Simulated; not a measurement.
Two structures of CH4BBrS, singlet, reached by relaxing down either side of one saddle point (PBE0-D4/def2-TZVP). Energies are electronic, without zero-point energy. Program: an electronic-structure code. Basis: def2-TZVPP and def2-QZVPP. Cores are frozen in the correlated methods. Filled d shells of the heavier atoms are correlated. The def2 sets are not built for correlating such inner shells, so the correlated values are less sure here. Extrapolation: Hartree–Fock as exp(−7.88 √X), correlation as X^−2.97. First:

B1  (-0.089, -0.191, -0.386)
Br2  (1.021, -0.742, -1.864)
S3  (-1.856, -0.434, -0.443)
H4  (-1.938, -1.007, -1.655)
C5  (0.571, 0.470, 0.859)
H6  (-0.144, 0.743, 1.637)
H7  (1.119, 1.369, 0.559)
H8  (1.315, -0.208, 1.292)
(Å)

Second:

B1  (-0.863, 0.080, 0.402)
Br2  (0.759, -1.164, -2.709)
S3  (-2.246, -0.405, -0.274)
H4  (-0.452, -0.967, -1.963)
C5  (0.450, 0.530, 1.021)
H6  (0.286, 0.971, 2.008)
H7  (0.936, 1.274, 0.385)
H8  (1.131, -0.319, 1.130)
(Å)

(1) Which bonds change from the first to the second?

(2) Give the saddle point's structure and its height above each. (Judge from chemistry; the value comes from the calculation.)

T1 diagnostic: at most 0.014. The end structure is not quite a true minimum (one mode of 35i cm⁻¹).

## Answers

(1) CH₄BBrS ([CH3][B]([SH])[Br]) → CH₃BS ([CH3][B][S]) + HBr; bonds formed: Br2–H4; bonds broken: B1–Br2, S3–H4.

(2) Computed: 44.60 kcal/mol above the first and 19.04 kcal/mol above the second (CCSD(T) at an estimated basis limit (MP2 extrapolated from triple and quadruple zeta, plus CCSD(T) − MP2 in triple zeta)).
```json
{"atom": "B1", "x (Å)": "-0.5459", "y (Å)": "-0.0801", "z (Å)": "-0.0281"}
{"atom": "Br2", "x (Å)": "0.6607", "y (Å)": "-0.8896", "z (Å)": "-2.0872"}
{"atom": "S3", "x (Å)": "-2.1097", "y (Å)": "-0.4844", "z (Å)": "-0.4848"}
{"atom": "H4", "x (Å)": "-0.9387", "y (Å)": "-0.8934", "z (Å)": "-1.6735"}
{"atom": "C5", "x (Å)": "0.5327", "y (Å)": "0.4814", "z (Å)": "0.8946"}
{"atom": "H6", "x (Å)": "0.0679", "y (Å)": "0.8506", "z (Å)": "1.8138"}
{"atom": "H7", "x (Å)": "1.0683", "y (Å)": "1.3031", "z (Å)": "0.4135"}
{"atom": "H8", "x (Å)": "1.2649", "y (Å)": "-0.2876", "z (Å)": "1.1517"}
```

Labels in which every atom is bracketed show which atoms are joined, not bond orders.

For scale, one of the runs: CCSD(T)/def2-TZVPP, 208 basis functions, launched by `dft run in.yaml --threads 4 --pin off --events-out ev --progress --plain --max-ram 9574MiB`. The run took 110 s on 4 CPU threads of an Intel Xeon (shared host), with 2.8 GiB of host memory at its peak.
